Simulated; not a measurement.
Program: an electronic-structure code.

Input file:

```yaml
crystal:
  periodic: [false, false, false]
  atoms:
    - { symbol: "N", position_ang: [-1.578554, -0.442627, 0.914757] }
    - { symbol: C, position_ang: [-0.5814, 0.082015, 0.324206] }
    - { symbol: O, position_ang: [-0.369159, 1.402449, 0.117982] }
    - { symbol: Al, position_ang: [0.786929, -1.179667, -0.355008] }
    - { symbol: S, position_ang: [2.49758, -0.2938, -1.377509] }
    - { symbol: H, position_ang: [-2.265072, 0.250804, 1.250358] }
    - { symbol: H, position_ang: [-1.102156, 1.918205, 0.491971] }
    - { symbol: H, position_ang: [0.683491, -2.741958, -0.188494] }
    - { symbol: H, position_ang: [2.016841, 0.95838, -1.195363] }
basis:
  gaussian: { orbitals: def2-SVP }
hamiltonian:
  xc: pbe0
  dispersion: d4
neb:
  order_check: false
  images: 7
  f_tol: 0.03
  max_iterations: 8
  final_atoms:
    - { symbol: "N", position_ang: [-1.53080193, 0.33209914, 0.83711946] }
    - { symbol: C, position_ang: [-0.36033678, 0.47576401, 0.17173801] }
    - { symbol: O, position_ang: [0.07097976, 1.57854754, -0.14578345] }
    - { symbol: Al, position_ang: [0.81293299, -1.07887861, -0.37695334] }
    - { symbol: S, position_ang: [2.53320584, -0.26347156, -1.39866954] }
    - { symbol: H, position_ang: [-2.06908486, 1.15854151, 1.08217199] }
    - { symbol: H, position_ang: [-1.88648518, -0.57590653, 1.10021524] }
    - { symbol: H, position_ang: [0.56068329, -2.62445439, -0.12688948] }
    - { symbol: H, position_ang: [1.95740686, 0.95155989, -1.16004889] }
  initial_path:
    images:
      - { positions_ang: [[-1.578554, -0.442627, 0.914757], [-0.5814, 0.082015, 0.324206], [-0.369159, 1.402449, 0.117982], [0.786929, -1.179667, -0.355008], [2.49758, -0.2938, -1.377509], [-2.265072, 0.250804, 1.250358], [-1.102156, 1.918205, 0.491971], [0.683491, -2.741958, -0.188494], [2.016841, 0.95838, -1.195363]] }
      - { positions_ang: [[-1.6016641, -0.39506996, 0.88745871], [-0.58581066, 0.13579045, 0.34179862], [-0.38025793, 1.4712672, 0.19054986], [0.81568201, -1.10427774, -0.33044854], [2.57301806, -0.22485926, -1.27569708], [-2.32227821, 0.29138112, 1.2226302], [-1.17662965, 1.695048, 0.61765719], [0.6710394, -2.66895198, -0.21663729], [2.09540107, 0.75347318, -1.45441166]] }
      - { positions_ang: [[-1.6247742, -0.34751292, 0.86016043], [-0.59022132, 0.18956589, 0.35939123], [-0.39135686, 1.54008541, 0.26311771], [0.84443503, -1.02888849, -0.30588908], [2.64845613, -0.15591852, -1.17388516], [-2.37948442, 0.33195824, 1.19490239], [-1.25110329, 1.471891, 0.74334337], [0.6585878, -2.59594596, -0.24478057], [2.17396115, 0.54856636, -1.71346033]] }
      - { positions_ang: [[-1.6478843, -0.29995588, 0.83286214], [-0.59463199, 0.24334134, 0.37698385], [-0.40245579, 1.60890361, 0.33568557], [0.87318804, -0.95349923, -0.28132962], [2.72389419, -0.08697778, -1.07207324], [-2.43669063, 0.37253536, 1.16717459], [-1.32557694, 1.24873401, 0.86902956], [0.6461362, -2.52293995, -0.27292386], [2.25252122, 0.34365953, -1.97250899]] }
      - { positions_ang: [[-1.6709944, -0.25239884, 0.80556386], [-0.59904265, 0.29711678, 0.39457647], [-0.41355472, 1.67772181, 0.40825342], [0.90194106, -0.87810998, -0.25677016], [2.79933226, -0.01803704, -0.97026131], [-2.49389684, 0.41311248, 1.13944678], [-1.40005058, 1.02557701, 0.99471575], [0.6336846, -2.44993393, -0.30106714], [2.33108129, 0.13875271, -2.23155766]] }
      - { positions_ang: [[-1.63594629, -0.10627435, 0.81345276], [-0.53936618, 0.34177859, 0.33886685], [-0.2924211, 1.65292825, 0.2697442], [0.87968904, -0.92830214, -0.28681595], [2.73280065, -0.07939567, -1.07736337], [-2.38769385, 0.59946973, 1.12512808], [-1.52165923, 0.62520612, 1.02109062], [0.61543427, -2.49356404, -0.25752272], [2.23766269, 0.34195451, -1.96368047]] }
      - { positions_ang: [[-1.60089817, 0.03985015, 0.82134166], [-0.47968971, 0.38644039, 0.28315724], [-0.17128748, 1.62813468, 0.13123498], [0.85743702, -0.97849429, -0.31686175], [2.66626905, -0.1407543, -1.18446543], [-2.28149085, 0.78582699, 1.11080939], [-1.64326788, 0.22483524, 1.04746549], [0.59718394, -2.53719416, -0.21397831], [2.14424408, 0.5451563, -1.69580328]] }
      - { positions_ang: [[-1.56585005, 0.18597464, 0.82923056], [-0.42001325, 0.4311022, 0.22744762], [-0.05015386, 1.60334111, -0.00727423], [0.83518501, -1.02868645, -0.34690754], [2.59973745, -0.20211293, -1.29156748], [-2.17528785, 0.97218425, 1.09649069], [-1.76487653, -0.17553565, 1.07384037], [0.57893361, -2.58082427, -0.17043389], [2.05082547, 0.7483581, -1.42792609]] }
      - { positions_ang: [[-1.53080193, 0.33209914, 0.83711946], [-0.36033678, 0.47576401, 0.17173801], [0.07097976, 1.57854754, -0.14578345], [0.81293299, -1.07887861, -0.37695334], [2.53320584, -0.26347156, -1.39866954], [-2.06908486, 1.15854151, 1.08217199], [-1.88648518, -0.57590653, 1.10021524], [0.56068329, -2.62445439, -0.12688948], [1.95740686, 0.95155989, -1.16004889]] }
  spring: -5.0
```

Command:

```bash
$ dft run input.yaml --threads 2 --pin off --max-ram 3072MiB --backend cpu --events-out ev --progress --plain --runs-dir out
```

Task: Does this input run?

Result: The program refused the input.

```
Error: invalid value for `neb.spring`: must be finite and > 0; got -5 eV/Å²
```

Timing: the PBE0-D4/def2-SVP path search behind this (9 atoms in its input) lasted 0.04 s of wall time on 2 threads of Intel Xeon Platinum 8259CL (Skylake/Cascade Lake). The host was shared, so the time is rough. The program was a development build.
